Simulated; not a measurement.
Polarisability of neutral thorium, [Rn] 6d2 7s2, at imaginary frequency. All-electron calculation, scalar-relativistic Kohn-Sham, LDA (Slater exchange, Perdew-Wang correlation), spin-polarised, spherical densities, finite nucleus; open shells are filled with parallel spins first (spin-orbit coupling, left out, can overturn this in heavy ions); Fermi nuclear charge, rms radius 5.7848 fm. Program: a radial shooting solver on a logarithmic mesh with Libxc functionals. Response by self-consistent Sternheimer equations with the Hartree and adiabatic LDA kernel, the relativistic mass of each level held fixed and spin-orbit coupling left out.

w (hartree),alpha1(iw) (bohr^3)
0.00266,142.8
0.0143,141.5
0.0360,134.4
0.0697,116.6
0.118,89.62
0.186,61.96
0.280,40.26
0.413,25.51
0.605,15.97
0.892,9.755
1.35,5.638
2.12,2.989
3.59,1.394
6.94,0.5078
17.5,0.1137

Static values: alpha1 = 142.9 bohr^3 (21.17 angstrom^3; uncoupled 197.5). C6 = 2565, triple-dipole C9 = 256300 atomic units. One-pole (London) frequency 4 C6 / (3 alpha1^2) = 0.168 hartree, against 0.129 for minus the highest occupied eigenvalue. Recommended static value: 217 bohr^3 (Schwerdtfeger and Nagle, 2023 table).

Cost: the calculation behind this took 1.9 s (wall time) on one thread (processor not recorded).
